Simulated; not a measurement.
Reactions of C2H6F3NSn, SMILES `C[N](C)[Sn]([F])([F])[F]`.

Program: an electronic-structure code. Geometries: PBE0-D4/def2-TZVP. ΔE: electronic, gas phase. CBS: MP2 limit from def2 TZ/QZ plus the TZ coupled-cluster correction, frozen cores. This one scheme is used for every species, atoms too. DFT in def2-TZVPP. B3LYP here is the variant with VWN-RPA as its local correlation; programs differ in this. No spin–orbit coupling; open shells (•) take unrestricted orbitals. Spin–orbit coupling would lower the free atoms: a little for C, F; strongly for Sn. Elements past krypton have def2 core potentials. Bonds to Br, In, Sn are less sure, by a few kJ/mol each and by 10 to 20 or more in all where they break to atoms, as the def2 sets lack core-valence functions. Scalar relativity is left out up to krypton. Each species was taken in one conformer, which may not be the lowest.

| reaction | CCSD(T)/CBS(def2) (eV) |
| --- | --- |
| `C[N](C)[Sn]([F])([F])[F]` + H₂ → `[F][SnH]([F])[F]` + `CNC` | -0.13 |
| `C[N](C)[Sn]([F])([F])[F]` → `[F][SnH]([F])[F]` + `C=NC` | ? |
| `C[N](C)[Sn]([F])([F])[F]` + `CC(=O)[SiH3]` → `[F][Sn]([F])([F])[SiH3]` + `CC(=O)N(C)C` | -1.18 |
| `C[N](C)[Sn]([F])([F])[F]` → 2 C• + 3 F• + 6 H• + N• + Sn• | 49.59 |
| `C[N](C)[Sn]([F])([F])[F]` + `[CH3][InH][Br]` → `[F][SnH]([F])[F]` + `C[N](C)[In]([CH3])[Br]` | -0.19 |
| `C[N](C)[Sn]([F])([F])[F]` + H–F → `[F][Sn]([F])([F])[F]` + `CNC` | ? |
| `C[N](C)[Sn]([F])([F])[F]` + `C#CB(F)F` → `C#[C][Sn]([F])([F])[F]` + `CN(C)B(F)F` | -0.91 |
| `C[N](C)[Sn]([F])([F])[F]` + NH₃ → `[NH2][Sn]([F])([F])[F]` + `CNC` | ? |
| `C[N](C)[Sn]([F])([F])[F]` + `[OH][Sn][SH]` → `[F][Sn]([F])([F])[SH]` + `C[N](C)[Sn][OH]` | 0.00 |
| `C[N](C)[Sn]([F])([F])[F]` + CH₃OH → `C[O][Sn]([F])([F])[F]` + `CNC` | -0.04 |

Problem. Fill in the missing values. (Estimate.)

Solution. Computed: `C[N](C)[Sn]([F])([F])[F]` → `[F][SnH]([F])[F]` + `C=NC`: +1.20 eV; `C[N](C)[Sn]([F])([F])[F]` + H–F → `[F][Sn]([F])([F])[F]` + `CNC`: -0.16 eV; `C[N](C)[Sn]([F])([F])[F]` + NH₃ → `[NH2][Sn]([F])([F])[F]` + `CNC`: +0.04 eV.

Largest T1 diagnostic: 0.017, for `C[N](C)[Sn][OH]`.

Wall-clock times of runs on species here (2 to 15 atoms): PBE0-D4/def2-TZVPP single point (22 runs), 0.05 to 11 s each on 2 to 4 threads, plus one NVIDIA H100 GPU for 3 of the runs; PBE0-D4/def2-TZVP vibrational analysis (21 runs), 0.15 s to 5.4 min each on 2 to 4 threads, plus one NVIDIA H100 GPU for 2 of the runs. They ran on various AMD EPYC, Arm Neoverse and Intel Xeon processors (where recorded). Some hosts and some GPUs were shared with other jobs. The program was a development build.
